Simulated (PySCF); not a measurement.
# [AtF2]-: breathing scan

Computed with PBE0/[At def2-TZVPD with ECP60, F def2-TZVPD], scalar-relativistic core potentials, density fitting, no spin–orbit coupling, PySCF.

Rigid scan from the singlet minimum (At–F 2.170 Å (×2); F–At–F 180.0°). Coordinate: all bonds to the central atom scaled together. Energies in kJ/mol from the minimum.

| scale of all bonds to the centre | E (kJ/mol) |
| --- | --- |
| 0.88 | 136.1 |
| 0.92 | 52.0 |
| 0.96 | 11.2 |
| 1.00 | 0.0 |
| 1.04 | 8.6 |
| 1.08 | 30.0 |
| 1.14 | 76.1 |
| 1.22 | 148.2 |
| 1.35 | 262.7 |

At long bonds a restricted determinant can lie too high, and another spin state can fall below this curve.

No spin–orbit coupling is included, which matters more the heavier the element.

Other isomers or separated fragments may lie lower.

Cost: the PySCF run behind this (3 atoms in its input) needed 14 s on 4 threads (processor not recorded).
